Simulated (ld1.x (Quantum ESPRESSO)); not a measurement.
# uranium (U): what ld1.x (Quantum ESPRESSO) 7.5 does with a changed input

Command:

```bash
ld1.x < U.in > U.out
```

Input:

```
&input
   title='U', zed=92., rel=1, dft='PBESOL', iswitch=3, beta=0.002,
   config='[Rn] 5f3 6d1 7s2 7p0',
   nld=4, rlderiv=3.60, eminld=-6.0, emaxld=5.0, deld=0.02
 /
 &inputp
   pseudotype=1, tm=.true., lloc=1,
   nlcc=.true., new_core_ps=.true., rcore=1.40,
   file_pseudopw='U.pp', file_wfcaegen='ae.wfc', file_wfcncgen='nc.wfc'
 /
4
6S  1  0   2.00   0.00  1.40  1.40  0.0
6D  3  2   1.00   0.00  3.30  3.30  0.0
5F  4  3   3.00   0.00  1.90  1.90  0.0
6P  2  1   6.00   0.00  2.15  2.15  0.0
 &test
   configts(1)='5f3 6s2 6p6 6d1 7s2 7p0'
 /
```

This is an input that runs to its end, with one change: mixing beta=0.002. The unchanged file is no sound one. ld1.x takes every shell without a wave as core, so the model core holds the 7s electrons as well and exchange and correlation see them twice. This cancels in the reference configuration, but the file is broken for other ones, and its errors say nothing about a proper core correction.

Q: How does the run end?

A: The program runs through. The occupied levels of the test differ from the all-electron ones by at most 0.00587 Ry (unchanged input: 0.00579 Ry). All-electron levels move: 5f -0.261 Ry (was -0.247), 6s -3.535 Ry (was -3.522), 6p -1.723 Ry (was -1.709), 6d -0.186 Ry (was -0.173). Messages: Warning: convergence not achieved; warning: convergence not achieved.

```

     Etot =  -55944.412857 Ry,  -27972.206428 Ha, -761162.513276 eV
     Etotps =  -141.020710 Ry,     -70.510355 Ha,   -1918.684501 eV

     Ekin =      46.475153 Ry,      23.237577 Ha,     632.326673 eV
     Encl =    -197.710625 Ry,     -98.855313 Ha,   -2689.990096 eV
     Ehrt =      87.012024 Ry,      43.506012 Ha,    1183.858890 eV
     Ecxc =     -53.836240 Ry,     -26.918120 Ha,    -732.479365 eV
     (Ecc =     -37.442382 Ry,     -18.721191 Ha,    -509.429563 eV)
     Epseu=     -22.961021 Ry,     -11.480510 Ha,    -312.400603 eV

     ---------------------- End of pseudopotential test ----------------------
```

Cost: of two timed runs behind this, the shorter took 4 s of wall time and the longer 9.8 s, on one thread (processor not recorded).
